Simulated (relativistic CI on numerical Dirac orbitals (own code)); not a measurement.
**Forbidden transitions in Lv80+**

Computed by Dirac-Coulomb-Breit CI, orbitals from a KLI potential per configuration, QED by a radiative potential, unscaled Slater integrals (own radial code, finite nucleus).

CI space (outside the closed core [Ar] 3d10): 4s2 4p6, 4s2 4p5 4d, 4s2 4p5 4f, 4s 4p6 4d, 4s 4p6 4f, 4s2 4p5 5s, 4s2 4p5 5p, 4p6 4d 4f, 4s2 4p5 5d, 4s 4p6 5s, 4s2 4p5 5f, 4s2 4p5 5g, 4s 4p6 5p, 4s2 4p5 6s, 4s 4p6 5d, 4p6 4f 5s, 4s2 4p5 6p, 4s 4p6 5f, 4s2 4p5 6d, 4s 4p6 5g, 4s2 4p5 6f, 4p6 4d2, 4p5 4d3, 4p5 4d2 4f, 4p5 4d2 5s, 4p5 4d2 5p, 4p6 4f2, 4p5 4d 4f2, 4p5 4f3, 4p5 4f2 5s, 4p5 4f2 5p, 4p6 4d 5s, 4p5 4d 4f 5s, 4p5 4d 5s2, 4p5 4d 5s 5p. Double excitations out of closed p, d and f shells are left out; levels of such configurations are missing from the list, as are those of other unlisted configurations, and high levels can miss mixing partners. These lack a partner that the ground configuration has and come out too high: 4s2 4p5 5d, 4s2 4p5 5f, 4s2 4p5 5g, 4s2 4p5 6s, 4s2 4p5 6p.

```tsv
λ vac (nm)	Lower	Upper	Type	A (s⁻¹)	E lower (eV)	E upper (eV)
0.63672	4s 4p6 4f 1F°_3 [37]	4p6 4d 4f 1P°_1 [192]	E2	4.72e+10	2363.64	4310.87
0.63683	4s 4p6 4d 1D_2 [25]	4p6 4d2 1S_0 [92]	E2	1.01e+11	1936.31	3883.20
0.63765	4s 4p6 4d 3D_3 [24]	4p6 4d2 1D_2 [89]	E2	2.03e+10	1920.96	3865.34
0.63822	4s 4p6 4d 3D_1 [22]	4p6 4d2 3P_1 [79]	E2	4.50e+10	1726.64	3669.30
0.63884	4s 4p6 4f 3F°_4 [36]	4p6 4d 4f 3G°_5 [187]	E2	3.07e+10	2355.72	4296.49
0.63931	4s 4p6 4d 3D_1 [22]	4p6 4d2 3P_2 [77]	E2	3.35e+10	1726.64	3665.97
0.63993	4s 4p6 4d 3D_3 [24]	4p6 4d2 3F_4 [88]	E2	6.32e+10	1920.96	3858.44
0.64077	4s 4p6 4d 3D_2 [23]	4p6 4d2 1G_4 [78]	E2	4.36e+10	1733.98	3668.89
0.64121	4s 4p6 4f 1F°_3 [37]	4p6 4d 4f 3D°_3 [188]	E2	3.52e+10	2363.64	4297.23
0.64174	4s 4p6 4d 3D_2 [23]	4p6 4d2 3P_2 [77]	E2	1.49e+10	1733.98	3665.97
0.64188	4s 4p6 4d 3D_1 [22]	4p6 4d2 3F_3 [76]	E2	1.95e+10	1726.64	3658.21
0.64273	4s 4p6 4d 1D_2 [25]	4p6 4d2 1D_2 [89]	E2	7.80e+10	1936.31	3865.34
0.64433	4s 4p6 4d 3D_2 [23]	4p6 4d2 3F_3 [76]	E2	3.11e+10	1733.98	3658.21
0.64482	4s 4p6 4f 1F°_3 [37]	4p6 4d 4f 1D°_2 [184]	E2	3.95e+10	2363.64	4286.41
0.64504	4s 4p6 4d 1D_2 [25]	4p6 4d2 3F_4 [88]	E2	3.24e+10	1936.31	3858.44
0.64531	4s 4p6 4f 3F°_4 [36]	4p6 4d 4f 3H°_6 [182]	E2	4.73e+10	2355.72	4277.04
0.64556	4s 4p6 4f 3F°_4 [36]	4p6 4d 4f 3F°_4 [181]	E2	2.12e+10	2355.72	4276.28
0.64823	4s 4p6 4f 1F°_3 [37]	4p6 4d 4f 3F°_4 [181]	E2	2.47e+10	2363.64	4276.28
0.70519	4s2 4p5 4d 3P°_0 [2]	4s2 4p5 5s 3P°_2 [28]	E2	4.52e+09	308.68	2066.84
0.70703	4s2 4p5 4d 3F°_2 [18]	4s2 4p5 5s 3P°_0 [58]	E2	4.38e+10	1472.76	3226.36
0.70915	4s 4p6 4d 3D_3 [24]	4p6 4d2 3P_1 [79]	E2	2.63e+10	1920.96	3669.30
0.70917	4s 4p6 4d 3D_2 [23]	4p6 4d2 3P_0 [72]	E2	6.04e+10	1733.98	3482.28
0.70932	4s 4p6 4d 3D_3 [24]	4p6 4d2 1G_4 [78]	E2	1.05e+10	1920.96	3668.89
0.71009	4s2 4p5 4d 3P°_1 [3]	4s2 4p5 5s 3P°_2 [28]	E2	1.25e+10	320.82	2066.84
0.71050	4s 4p6 4d 3D_3 [24]	4p6 4d2 3P_2 [77]	E2	2.20e+10	1920.96	3665.97
0.71082	4s2 4p5 4d 3F°_3 [4]	4s2 4p5 5s 3P°_2 [28]	E2	1.24e+10	322.61	2066.84
0.71198	4s 4p6 4f 3F°_4 [36]	4p6 4d 4f 3P°_2 [128]	E2	2.50e+10	2355.72	4097.13
0.71207	4s2 4p5 4d 3D°_2 [5]	4s2 4p5 5s 3P°_2 [28]	E2	1.52e+10	325.66	2066.84
0.71359	4s 4p6 4d 3D_1 [22]	4p6 4d2 3F_2 [70]	E2	1.73e+10	1726.64	3464.11
0.71368	4s 4p6 4d 3D_3 [24]	4p6 4d2 3F_3 [76]	E2	1.63e+10	1920.96	3658.21
0.71490	4s 4p6 4f 3F°_4 [36]	4p6 4d 4f 3F°_3 [125]	E2	1.95e+10	2355.72	4090.02
0.71560	4s 4p6 4d 1D_2 [25]	4p6 4d2 1G_4 [78]	E2	1.84e+10	1936.31	3668.89
0.71658	4s 4p6 4f 1F°_3 [37]	4p6 4d 4f 3H°_5 [127]	E2	1.64e+10	2363.64	4093.85
0.71662	4s 4p6 4d 3D_2 [23]	4p6 4d2 3F_2 [70]	E2	3.74e+10	1733.98	3464.11
0.71722	4s 4p6 4f 3F°_4 [36]	4p6 4d 4f 3G°_4 [121]	E2	1.43e+10	2355.72	4084.41
0.72004	4s 4p6 4d 1D_2 [25]	4p6 4d2 3F_3 [76]	E2	9.03e+09	1936.31	3658.21
0.72006	4s 4p6 4f 3F°_2 [34]	4p6 4d 4f 3H°_4 [114]	E2	1.73e+10	2292.47	4014.34
0.72180	4s 4p6 4f 3F°_3 [35]	4p6 4d 4f 3H°_4 [114]	E2	8.63e+09	2296.64	4014.34
0.79725	4s2 4p5 4d 3P°_2 [20]	4s2 4p5 5s 3P°_0 [58]	E2	4.65e+10	1671.20	3226.36
0.79748	4s2 4p5 4d 3F°_4 [6]	4s2 4p5 5s 3P°_2 [28]	E2	2.84e+10	512.14	2066.84
0.80001	4s2 4p5 4d 1D°_2 [7]	4s2 4p5 5s 3P°_2 [28]	E2	4.45e+09	517.06	2066.84
0.80510	4s2 4p5 4d 3D°_3 [8]	4s2 4p5 5s 3P°_2 [28]	E2	1.23e+10	526.85	2066.84
1.0655	4s2 4p5 4d 3F°_4 [6]	4s2 4p5 4d 3F°_3 [21]	M1	7.36e+09	512.14	1675.73
1.0697	4s2 4p5 4d 3F°_4 [6]	4s2 4p5 4d 3P°_2 [20]	E2	4.19e+09	512.14	1671.20
1.0780	4s2 4p5 4d 3F°_3 [4]	4s2 4p5 4d 3F°_2 [18]	M1	7.89e+09	322.61	1472.76
```

Terms are leading LS components. Brackets give the number of a level in order of energy, since labels repeat. The list gives strong lines, with weight on those to low levels, among the lowest 400 of 2891 levels, so that lines to higher ones, which can be the strongest, are missing. Levels whose partners in the same complex of configurations lie outside the list can be far off, and so can their lines. Rates are taken at the computed energies, electric ones in the length gauge.

At this charge energies of transitions that change n are usually good to better than 1 %, and those within a shell (Δn = 0) to a few per cent.

Question: From the table, what is the radiative lifetime of 4s2 4p5 5s 3P°_2?

Answer: The listed rates from this level add up to about 8.98e+10 s⁻¹, 99 % of its decay; with all channels τ = 1.10e-11 s.

LS names give the leading component of a level, which can be under half, so a name can repeat, a term be missing and a line seem to break the LS rules.

Time and hardware: the calculation behind this needed 5.8 s of wall time on one thread of Intel Xeon Platinum 8488C (Sapphire Rapids). The host was shared with other jobs, which can slow a run.
